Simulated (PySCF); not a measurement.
## How methods differ on the ionisation energy of At²⁺

At²⁺ [Xe] 4f14 5d10 6s2 6p3 (4S) → At³⁺ [Xe] 4f14 5d10 6s2 6p2 (3P), as a difference of total energies. All numbers are calculated (PySCF 2.14, scalar relativity by spin-free X2C-1e, in x2c-TZVPPall with one added diffuse shell each of s, p, d, f type (12s8p7d4f, 99 functions)). Correlated levels: valence and next inner shell: [Kr] 4d10 4f14 frozen. The calculations carry no spin-orbit coupling.

```json
{"method": "UHF", "ionisation energy (eV)": "28.267", "difference from reference (eV)": "+1.687"}
{"method": "MP2 (valence and next inner shell)", "ionisation energy (eV)": "28.851", "difference from reference (eV)": "+2.271"}
{"method": "SCS-MP2 (valence and next inner shell)", "ionisation energy (eV)": "28.666", "difference from reference (eV)": "+2.086"}
{"method": "CCSD (valence and next inner shell)", "ionisation energy (eV)": "28.729", "difference from reference (eV)": "+2.149"}
{"method": "CCSD(T) (valence and next inner shell)", "ionisation energy (eV)": "28.755", "difference from reference (eV)": "+2.175"}
```

Reference: 26.58 ± 0.05 eV (semi-empirical (NIST evaluation); NIST Atomic Spectra Database, ionization energies).

Spin-orbit coupling is strong in these open shells (close to jj coupling). The scalar numbers leave it out and a first-order estimate fails, so it can dominate the gap to the real levels.

Errors of the correlated levels include the incompleteness of this basis and the frozen core.
